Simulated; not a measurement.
Spin states of OsN, started linear. Each multiplicity (2, 4, 6, 8) was relaxed separately from this start (or a copy with other small noise):

```xyz
2

Os     0.0198     0.0015    -1.0957
N     -0.0198    -0.0015     1.0957
```

Charge 0. Energies are electronic, without zero-point terms. Only these multiplicities were tried. The multiplicity alone is fixed; the spatial state is the one that the search reached.

Task: Which multiplicity is lowest with PBE0/def2-TZVP with def2 ECPs (unrestricted), and by how much?

Result: Doublet < quartet < sextet < octet. The doublet lies lowest; the quartet follows 19.6 kcal/mol above it.

```tsv
state	ΔE (kcal/mol)	<S²>	point group	bonding	Hessian
doublet	0.0	0.77	C∞v	same bonds	minimum
quartet	19.6	3.78	C∞v	same bonds	minimum
sextet	40.8	8.77	C∞v	same bonds	minimum
octet	108.8	15.77	C∞v	same bonds	minimum
```

- doublet: Bond lengths (Å): Os1–N2 1.598.
- quartet: Bond lengths (Å): Os1–N2 1.652.
- sextet: Bond lengths (Å): Os1–N2 1.725.
- octet: Distances (Å): Os1–N2 2.100.

Spin–orbit coupling is left out, which matters for heavy atoms.
